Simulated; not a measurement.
A set of 12 reactions (alkene loss), with CCSD(T)/CBS values in kJ/mol:

```tsv
reaction	ΔE
`CCCCC(C)(C)C` → `CCCC` + `C=C(C)C`	95.4
`CC(C)OB(S)Cl` → `OB(S)Cl` + `C=CC`	74.8
`CC(C)[O][GaH][F]` → `[OH][GaH][F]` + `C=CC`	72.4
`CC(C)NC(C)(C)C` → `CC(C)(C)N` + `C=CC`	66.5
`CC(C)[O][Al]([F])[Cl]` → `[OH][Al]([F])[Cl]` + `C=CC`	64.6
`CCOC(=O)CC` → `CCC(=O)O` + `C=C`	75.2
`CCCCCC(C)(C)C` → `CCCCC` + `C=C(C)C`	94.4
`CC(C)NC(C)(C)C` → `CC(C)N` + `C=C(C)C`	64.7
`CC(C)OB(O)Cl` → `OB(O)Cl` + `C=CC`	72.1
`[CH3][GeH]([F])[NH]C(C)(C)C` → `[CH3][GeH]([NH2])[F]` + `C=C(C)C`	75.5
`CC(C)OBS` → `OBS` + `C=CC`	77.0
`CC(C)O[Si]F` → `O[Si]F` + `C=CC`	71.9
```

Calculated with an electronic-structure code (gas phase, PBE0-D4/def2-TZVP geometries, no zero-point term in ΔE). CCSD(T)/CBS is the MP2 limit (def2-TZVPP, def2-QZVPP) plus CCSD(T) − MP2 in def2-TZVPP, frozen cores. This one scheme is used for every species. Functionals use def2-TZVPP. B3LYP here is the variant with VWN-RPA as its local correlation; programs differ in this. For Ga, Ge outer-core shells are correlated without core-valence functions, which leaves a few kJ/mol of doubt a bond. Scalar relativity is left out up to krypton. One conformer a species, not always the lowest.

Give the mean, mean absolute and largest difference (level minus CCSD(T)/CBS, kJ/mol) for: ωB97M-V, B2PLYP, PBE, r2SCAN, B3LYP, HF/def2-TZVPP, SCS-MP2/def2-TZVPP, CCSD/def2-TZVPP, CCSD(T)/def2-TZVPP, HF/def2-QZVPP, MP2/def2-QZVPP, SCS-MP2/def2-QZVPP, HF/CBS(def2), CCSD/CBS(def2). (An estimate is asked.)

Computed: 
| level | mean | mean absolute | largest |
| --- | --- | --- | --- |
| ωB97M-V | 3.5 | 3.6 | 7.6 |
| B2PLYP | -15.0 | 15.0 | -26.8 |
| PBE | -13.1 | 13.1 | -28.6 |
| r2SCAN | -0.2 | 6.4 | -11.6 |
| B3LYP | -30.0 | 30.0 | -50.6 |
| HF/def2-TZVPP | -32.7 | 32.7 | -54.0 |
| SCS-MP2/def2-TZVPP | -2.2 | 2.2 | -3.4 |
| CCSD/def2-TZVPP | -2.1 | 2.2 | -4.2 |
| CCSD(T)/def2-TZVPP | 0.8 | 0.8 | 1.7 |
| HF/def2-QZVPP | -33.5 | 33.5 | -54.9 |
| MP2/def2-QZVPP | 7.3 | 7.3 | 12.1 |
| SCS-MP2/def2-QZVPP | -3.2 | 3.2 | -4.7 |
| HF/CBS(def2) | -33.6 | 33.6 | -55.0 |
| CCSD/CBS(def2) | -2.9 | 2.9 | -5.1 |

The largest T1 diagnostic in the set is 0.015, for `[OH][GaH][F]` (customary mark 0.02).

CCSD(T)/CBS is a level of theory with its own doubt, and the functionals carry their triple-zeta basis error, so these figures describe this set and don't rank the functionals.

Wall-clock times of runs on species here (4 to 29 atoms): PBE0-D4/def2-TZVPP single point (26 runs), 0.5 to 25 s each on 2 to 6 threads, plus one NVIDIA H100 GPU for 11 of the runs; CCSD(T)/def2-QZVPP single point (4 runs), 3 to 16 s each on one NVIDIA H100 GPU, with 2 threads; PBE0-D4/def2-TZVP relaxation (26 runs), 2.9 s to 3.3 min each on 2 to 6 threads, plus one NVIDIA H100 GPU for 11 of the runs; PBE0-D4/def2-TZVP vibrational analysis (14 runs), 12 s to 5.1 min each on 2 to 4 threads. They ran on various AMD EPYC, Arm Neoverse and Intel Xeon processors (where recorded). Some hosts and some GPUs were shared with other jobs. The program was a development build.
